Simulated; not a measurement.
Final energies of [BH3N]+ in kcal/mol relative to the state "singlet", each level at its own relaxed geometry (unnamed code in def2-TZVP; correlated levels with the program's default frozen cores; open shells unrestricted; singlets unrestricted at r2SCANh, unrestricted at CAM-B3LYP, restricted at MP2, restricted at CCSD(T)). An optimiser finds the nearest stationary point, so a lower structure may exist.

The multiplicity alone is fixed; the levels may sit in different spatial states of the open shells.

CCSD(T) started from a stationary point reached with r2SCANh/def2-TZVP; MP2 started from a stationary point reached with r2SCANh/def2-TZVP, and so inherits that basin.

The structure taken as zero, at frozen-core CCSD(T)/def2-TZVP:

```xyz
5

B      0.7740    -0.1020    -0.0188
N     -0.5343     0.0705     0.0130
H      1.9371    -0.2554    -0.0471
H     -0.9749     0.9846     0.1370
H     -1.2020    -0.6975    -0.0841
```
Charge +1, spin multiplicity 1.

| state | ends at CCSD(T) as | r2SCANh | CAM-B3LYP | MP2 | CCSD(T) |
|---|---|---|---|---|---|
| triplet | bonds of the start, bent, 119° (Cs) | 90.5 | 97.5 | 100.2 | (withheld) |
| singlet | bonds of the start, linear (C2v) | 0.0 | 0.0 | 0.0 | 0.0 |

Task: Estimate the withheld CCSD(T) energies.

Result: 
- triplet, CCSD(T): 96.2
